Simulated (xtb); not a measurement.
xtb input (GFN-FF):

```bash
xtb mol.xyz --gfnff --opt tight --chrg 1 --uhf 0
```
mol.xyz:
```
5

C     -0.57953066    -0.00171288    -0.00616437
C      0.67202206     0.00198625     0.00714819
H      1.75324261     0.00518195     0.01864896
H     -1.15674222     0.93590400    -0.02445489
H     -1.15144876    -0.94272618    -0.00009696
```

Output:

```
           -------------------------------------------------
          |                Calculation Setup                |
           -------------------------------------------------

          ==================== Thresholds ====================
          CN  :   150.00000
          rep :   500.00000
          disp:  2500.00000
          HB1 :   250.00000
          HB2 :   450.00000

          Pauling EN used:
          Z : 1  EN :  2.20
          Z : 6  EN :  2.55
          electric field strengths (au): 0.000

           -------------------------------------------------
          |           Force Field Initialization            |
           -------------------------------------------------

          distances ...
          ----------------------------------------
          generating topology and atomic info file ...
          pair mat ...
          computing topology distances matrix with Floyd-Warshall algo ...
          making topology EEQ charges ...
          #fragments for EEQ constrain: 1
          ----------------------------------------
          generating topology and atomic info file ...
          pair mat ...
          computing topology distances matrix with Floyd-Warshall algo ...
          making topology EEQ charges ...
          #fragments for EEQ constrain: 1
          rings ...
          # BATM   4
          # H in HB   3
          doing iterative Hueckel for 1 subsystem(s) ...

  atom   neighbors  erfCN metchar sp-hybrid imet pi  qest     coordinates
    1  C       3    2.78   0.00         2    0    1   0.025   -1.095154   -0.003237   -0.011649
    2  C       2    1.92   0.00         1    0    1   0.132    1.269938    0.003753    0.013508
    3  H       1    0.97   0.00         0    0    0   0.279    3.313148    0.009792    0.035241
    4  H       1    0.97   0.01         0    0    0   0.282   -2.185926    1.768602   -0.046213
    5  H       1    0.97   0.01         0    0    0   0.282   -2.175923   -1.781494   -0.000183

          #atoms :   5
          #bonds :   4
          #angl  :   4
          #tors  :   1
          #nmol  :   1
          #optfrag :   1
           -------------------------------------------------
          |                   G F N - F F                   |
          |          A general generic force-field          |
          |                  Version 1.0.3                  |
           -------------------------------------------------
          Number of HB bonds (bound hydrogen)     0
          Number of HB bonds (unbound hydrogen)   0
          Number of XB bonds                      0

[...]
   *** GEOMETRY OPTIMIZATION CONVERGED AFTER 8 ITERATIONS ***

------------------------------------------------------------------------
 total energy gain   :        -0.0071256 Eh       -4.4714 kcal/mol
 total RMSD          :         0.0690323 a0        0.0365 Å
 total power (kW/mol):        -2.3385340 (step)********** (real)
------------------------------------------------------------------------

 ANCopt (total)                0 d,  0 h,  0 min,  0.001 sec
 optimizer setup                ...        0 min,  0.000 sec (  8.393%)
 model hessian                  ...        0 min,  0.000 sec ( 15.866%)
 ANC generation                 ...        0 min,  0.000 sec (  7.489%)
 coordinate transformation      ...        0 min,  0.000 sec (  2.196%)
 single point calculation       ...        0 min,  0.000 sec ( 13.711%)
 optimization log               ...        0 min,  0.000 sec ( 13.419%)
 hessian update                 ...        0 min,  0.000 sec (  4.265%)
 rational function              ...        0 min,  0.000 sec ( 17.422%)

================
 final structure:
================
5
 xtb: 6.7.1
C           -0.62404761410668       -0.00184446040303       -0.00663789132033
C            0.71392385279557        0.00211009984078        0.00759389403515
H            1.79809424443718        0.00531451488184        0.01912603893833
H           -1.17784947653317        0.93194534668802       -0.02462900301905
H           -1.17257797659290       -0.93889236100761       -0.00037210863409

 Bond Distances (Angstroems)
 ---------------------------
C1-C2=1.3381         C1-H4=1.0858         C1-H5=1.0858         C2-C1=1.3381         C2-H3=1.0842         H3-C2=1.0842
H4-C1=1.0858         H5-C1=1.0858
 C  H  Rav=1.0853 sigma=0.0007  Rmin=1.0842  Rmax=1.0858     3
 C  C  Rav=1.3381 sigma=0.0000  Rmin=1.3381  Rmax=1.3381     1

 selected bond angles (degree)
 --------------------
H4-C1-C2=120.51                H5-C1-C2=120.51                H5-C1-H4=118.99                H3-C2-C1=180.00

 selected dihedral angles (degree)
 ---------------------------------
H3-C2-C1-H4=  0.00            H3-C2-C1-H5=  0.00
           -------------------------------------------------
          |                Final Singlepoint                |
           -------------------------------------------------
         :::::::::::::::::::::::::::::::::::::::::::::::::::::
         ::                     SUMMARY                     ::
         :::::::::::::::::::::::::::::::::::::::::::::::::::::
         :: total energy               0.663361011431 Eh    ::
         :: gradient norm              0.000007374348 Eh/a0 ::
         ::.................................................::
         :: bond energy               -0.800110827646 Eh    ::
         :: angle energy               0.000015157016 Eh    ::
         :: torsion energy             0.000000000000 Eh    ::
         :: repulsion energy           0.030957825071 Eh    ::
         :: electrostat energy         1.433209428576 Eh    ::
         :: dispersion energy         -0.000710621130 Eh    ::
         :: HB energy                  0.000000000000 Eh    ::
         :: XB energy                  0.000000000000 Eh    ::
         :: bonded atm energy          0.000000049544 Eh    ::
         :: external energy            0.000000000000 Eh    ::
         :: add. restraining           0.000000000000 Eh    ::
         :: total charge               1.000000000000 e     ::
         :::::::::::::::::::::::::::::::::::::::::::::::::::::

           -------------------------------------------------
          |                Property Printout                |
           -------------------------------------------------

molecular dipole:
                 x           y           z       tot (Debye)
 q only:       -0.131      -0.000      -0.001       0.334
           -------------------------------------------------
          |                Geometry Summary                 |
           -------------------------------------------------

      molecular mass/u    :       27.0452940
   center of mass at/Å    :        0.0193291       0.0000571       0.0002056
  moments of inertia/u·Å² :        0.1764224E+01   0.1683408E+02   0.1859830E+02
rotational constants/cm⁻¹ :        0.9555267E+01   0.1001399E+01   0.9064069E+00

 * 3 selected distances

     #   Z          #   Z                                           value/Å
     1   6 C        2   6 C                                       1.3380531 (max)
     1   6 C        4   1 H                                       1.0858102
     1   6 C        5   1 H                                       1.0858102 (min)

 * 2 distinct bonds (by element types)

   Z      Z             #   av. dist./Å        max./Å        min./Å
   1 H    6 C           2     1.0858102     1.0858102     1.0858102
   6 C    6 C           1     1.3380531     1.3380531     1.3380531

optimized geometry written to: xtbopt.xyz

           -------------------------------------------------
          | TOTAL ENERGY                0.663361011431 Eh   |
          | GRADIENT NORM               0.000007374348 Eh/α |
           -------------------------------------------------
########################################################################
[WARNING] Runtime exception occurred
-1- gfnff_setup: Could not read topology file.
########################################################################

------------------------------------------------------------------------
------------------------------------------------------------------------
Note: The following floating-point exceptions are signalling: IEEE_UNDERFLOW_FLAG IEEE_DENORMAL
normal termination of xtb
 total:
 SCF:
 ANC optimizer:
```

It need not be the lowest isomer of its formula.
